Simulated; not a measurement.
Excited configurations of Th2+: one electron is placed in a higher orbital outside [Rn] 5f1. The ground configuration is [Rn] 5f1 6d1. All-electron calculation, scalar-relativistic Kohn-Sham, PBE, spin-polarised, spherical densities, finite nucleus; open shells are filled with parallel spins first (spin-orbit coupling, left out, can overturn this in heavy ions); Fermi nuclear charge, rms radius 5.7848 fm. Program: a radial shooting solver on a logarithmic mesh with Libxc functionals. Excitation = E - E(ground); binding = E(ion) - E, where the ion is the core of charge +3; n* = 3/sqrt(2 binding) in atomic units, and the quantum defect is n - n*.

outer orbital  excitation (eV)  binding (eV)  quantum defect  eigenvalue (eV)  <r> (bohr)
6f                      10.113         7.728           2.019           -6.265       6.146
7s                      -0.395        18.236           4.409          -15.449       3.595
7p                       4.288        13.553           3.994          -11.451       4.491
7d                       8.891         8.950           3.301           -7.572       6.273
7f                      12.669         5.172           2.134           -4.322       10.38

The Delta-SCF ionisation energy is 17.841 eV (NIST Atomic Spectra Database: 18.32 eV, semi-empirical). Self-interaction in the functional shifts the binding energies and quantum defects, so they are the method's values and not measured ones. Open shells are spherical and high-spin; term and fine-structure splittings are not resolved. Spin-orbit splitting is averaged out at the scalar-relativistic level. A negative excitation energy means that this level of theory puts the configuration below the NIST ground configuration.

Run times: 7 timed runs behind this took 0.3 to 0.37 s of wall time each (median 0.32 s), on one thread (processor not recorded).
